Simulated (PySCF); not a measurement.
## How exact exchange moves a shielding

Molecule: SMILES F[B](F)[GeH3], BF$_{2}$GeH$_{3}$.

Molfile (atoms numbered from 1):
```
BF2GeH3
     RDKit          3D

  7  6  0  0  0  0  0  0  0  0999 V2000
    1.5545    1.0403   -0.1791 F   0  0  0  0  0  0  0  0  0  0  0  0
    0.9141   -0.1114   -0.1708 B   0  0  0  0  0  0  0  0  0  0  0  0
    1.6461   -1.1947   -0.3353 F   0  0  0  0  0  0  0  0  0  0  0  0
   -1.1384   -0.2604    0.0945 Ge  0  0  0  0  0  4  0  0  0  0  0  0
   -1.4356   -0.8624    1.4809 H   0  0  0  0  0  0  0  0  0  0  0  0
   -1.7340   -1.2063   -0.9636 H   0  0  0  0  0  0  0  0  0  0  0  0
   -1.8237    1.1114   -0.0067 H   0  0  0  0  0  0  0  0  0  0  0  0
  1  2  1  0
  2  3  1  0
  2  4  1  0
  4  5  1  0
  4  6  1  0
  4  7  1  0
M  END
```

GIAO shieldings (ppm, equivalent atoms averaged) in PySCF 2.14 on the PBE0-D3(BJ)/def2-SVP geometry, basis pcSseg-2, gas phase, non-relativistic:

| functional | exact exchange (%) | σ(F1/F3) | σ(B2) | σ(Ge4) |
| --- | --- | --- | --- | --- |
| BLYP | 0 | 176.6 | 58.1 | 1631.8 |
| BP86 | 0 | 175.3 | 61.1 | 1649.1 |
| PBE | 0 | 172.4 | 60.2 | 1662.7 |
| PBE0 | 25 | 194.8 | 65.7 | 1702.5 |
| mPW1PW91 | 25 | 196.5 | 65.7 | 1693.4 |
| BHandHLYP | 50 | 216.9 | 69.2 | 1716.5 |
| HF | 100 | 250.8 | 81.5 | 1797.7 |

(1) Fit each shielding as a line in the percentage of exact exchange.

(2) What does the line predict for B3LYP (20 %), and what does the run give?

Answers

(1) σ(F1/F3) = 175.6 + 0.77 x (rms 1.9 ppm); σ(B2) = 59.9 + 0.21 x (rms 1.0 ppm); σ(Ge4) = 1651.4 + 1.47 x (rms 10.8 ppm). The functionals also differ in their semilocal parts, which the line can't hold; Hartree–Fock has no correlation at all.

(2) σ(F1/F3): 191.0 predicted, 193.7 computed; σ(B2): 64.1 predicted, 62.5 computed; σ(Ge4): 1680.8 predicted, 1666.0 computed ppm.

Timing: 8 timed runs behind this (inputs of 7 atoms) took 11 to 26 s of wall time each (median 16 s), on one thread of AMD EPYC 7R43. For example: HF/pcSseg-2 NMR shielding, 11 s; BHandHLYP/pcSseg-2 NMR shielding, 15 s; mPW1PW91/pcSseg-2 NMR shielding, 15 s; B3LYP/pcSseg-2 NMR shielding, 17 s; BLYP/pcSseg-2 NMR shielding, 26 s; PBE/pcSseg-2 NMR shielding, 26 s. This isn't a like-for-like benchmark. The hosts were shared, so the times are rough.
